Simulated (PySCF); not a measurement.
Relativistic effects on the NMR shieldings of SMILES N#[C][In-]([C]#N)([C]#N)[C]#N, [C$_{4}$InN$_{4}$]-

Bonds: In1-C2 2.159 Å, In1-C4 2.158 Å, In1-C6 2.159 Å, In1-C8 2.159 Å, C2-N3 1.162 Å, C4-N5 1.162 Å, C6-N7 1.162 Å, C8-N9 1.162 Å.

Total charge -1.

Method: GIAO shieldings at PBE0/pcSseg-1 (x2c-TZVPall-2c with s functions decontracted on In), gas phase, Gaussian nuclear model, PBE0-D3(BJ)/def2-SVP geometry; PySCF 2.14.0.

Equivalent atoms are averaged.

Isotropic shieldings, scalar-relativistic X2C:
```json
{"atoms": "In1", "σ (ppm)": "3274"}
{"atoms": "N3/N5/N7/N9", "σ (ppm)": "-91.5"}
{"atoms": "C2/C4/C6/C8", "σ (ppm)": "54.3"}
```

Problem. Give the shieldings of the two-component calculation and the changes.

Solution. 
```
      atoms  place against the nearest atom past Zn  spin change  σ, full (ppm)
        In1                                  itself         +782           4056
N3/N5/N7/N9                            2 bonds away         +0.1          -91.3
C2/C4/C6/C8                                  bonded         -4.1           50.2
```

Spin change: spin–orbit X2C less spin-free X2C; at a heavy nucleus it also holds the spin-dependent field terms, which shield all compounds of the element alike (a few ppm at F already). At C2/C4/C6/C8 (bonded): deshielded by 4.1 ppm, so its chemical shift rises against a spin-free estimate.

Problem. How much does spin–orbit coupling lower the total energy, and what happens to the HOMO–LUMO gap?

Solution. With screened-nuclear spin–orbit coupling the energy falls by 19.7 eV, nearly all of it in the cores of the heavy atoms; the gap goes from 8.87 to 8.83 eV.

Of two timed runs behind this (inputs of 9 atoms), the shorter took 69 s of wall time and the longer 3.6 min, on one thread of Arm Neoverse V1. The hosts were shared with other jobs.
